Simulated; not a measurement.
FH₃NOSi (`[NH][SiH](O)F`) radical. The species carries charge 0 and has multiplicity 2.

Cartesian coordinates in Å:
```
N -1.4087 0.2031 -0.0891
Si 0.3171 0.0458 -0.2588
O 0.8969 -0.5835 1.1209
F 0.8324 1.5329 -0.4969
H -1.9828 -0.1193 -0.8683
H 0.8379 -0.7908 -1.3544
H 0.5071 -0.2883 1.9466
```

(1) List the harmonic frequencies (cm⁻¹, unscaled) at PBE0-D4/def2-TZVP. (An estimate is asked.)

(2) Is this a minimum?

(3) Give the ideal-gas thermochemistry at 298.15 K and 1 bar (rigid rotor, harmonic oscillator; point group C1, symmetry number 1).

(4) And at 400, 500, 600, 800 and 1000 K?

(5) Rotational constants (cm⁻¹)?

Answers

(1) Computed: 75, 228, 285, 361, 364, 722, 770, 810, 833, 893, 925, 982, 2285, 3518, 3910.

(2) Yes, all 15 modes are real.

(3) Zero-point energy 101.4 kJ/mol; H(298) − E = 119.0 kJ/mol; entropy 319.2 J/(mol·K), of which translation 163.5, rotation 104.3, vibration 45.7, electronic 5.8; G(298) − E = 23.8 kJ/mol. Modes under 100 cm⁻¹ are hindered rotations or soft bends, so the harmonic entropy is rough.

(4) 
```json
{"T (K)": "400", "H − E (kJ/mol)": "128.5", "S (J/mol/K)": "346.6", "G − E (kJ/mol)": "-10.1"}
{"T (K)": "500", "H − E (kJ/mol)": "139.0", "S (J/mol/K)": "370.0", "G − E (kJ/mol)": "-46.0"}
{"T (K)": "600", "H − E (kJ/mol)": "150.3", "S (J/mol/K)": "390.6", "G − E (kJ/mol)": "-84.0"}
{"T (K)": "800", "H − E (kJ/mol)": "174.6", "S (J/mol/K)": "425.4", "G − E (kJ/mol)": "-165.7"}
{"T (K)": "1000", "H − E (kJ/mol)": "200.3", "S (J/mol/K)": "454.0", "G − E (kJ/mol)": "-253.7"}
```

(5) 0.2384, 0.223, 0.1353.

Wall-clock times of runs on this molecule (7 atoms): PBE0-D4/def2-TZVP relaxation, 3.2 min; PBE0-D4/def2-TZVP vibrational analysis, 3.2 min. They ran on 2 threads (processor not recorded). The program was a development build.
